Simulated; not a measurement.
Reaction (cleavage of the Ge–Al bond): `[CH3][GeH2][AlH][Cl]` + `C=N` → `C=[N][GeH2][CH3]` + `[AlH2][Cl]`

Isolated molecules relaxed with PBE0-D4/def2-TZVP; ΔE leaves out vibrations. CBS: MP2 limit from def2 TZ/QZ plus the TZ coupled-cluster correction, frozen cores. This one scheme is used for every species. DFT in def2-TZVPP. B3LYP here is the variant with VWN-RPA as its local correlation; programs differ in this. For Ge outer-core shells are correlated without core-valence functions, which leaves a few kJ/mol of doubt a bond. Scalar relativity is left out up to krypton. Each species was taken in one conformer, which may not be the lowest.

```tsv
level	ΔE (kcal/mol)	difference from CCSD(T)/CBS
PBE0-D4	7.9	2.2
B3LYP-D4	5.6	-0.1
ωB97X-V	4.9	-0.8
PBE	8.4	2.7
HF/def2-TZVPP	2.6	-3.1
MP2/def2-TZVPP	3.5	-2.2
CCSD/def2-TZVPP	5.2	-0.5
CCSD(T)/def2-TZVPP	5.2	-0.5
SCS-MP2/def2-QZVPP	3.2	-2.5
CCSD/CBS(def2)	5.7	0.0
CCSD(T)/CBS	5.7	0
```

Largest T1 diagnostic among the species: 0.012.

In def2-TZVPP, CCSD(T) changes the Hartree–Fock value by +2.6 kcal/mol (the triples alone add +0.0 kcal/mol) and MP2 changes it by +0.9 kcal/mol.

CCSD(T)/CBS has its own doubt, a few kJ/mol and more with outer-core shells, so smaller differences from it don't rank the levels.

Wall-clock times of runs on species here (4 to 11 atoms): PBE0-D4/def2-TZVPP single point (4 runs), 0.5 to 4.2 s each; CCSD(T)/def2-TZVPP single point (4 runs), 0.85 to 99 s each. They ran on 2 to 4 threads of various Arm Neoverse and Intel Xeon processors (where recorded). Some hosts were shared, so the times are rough. The program was a development build.
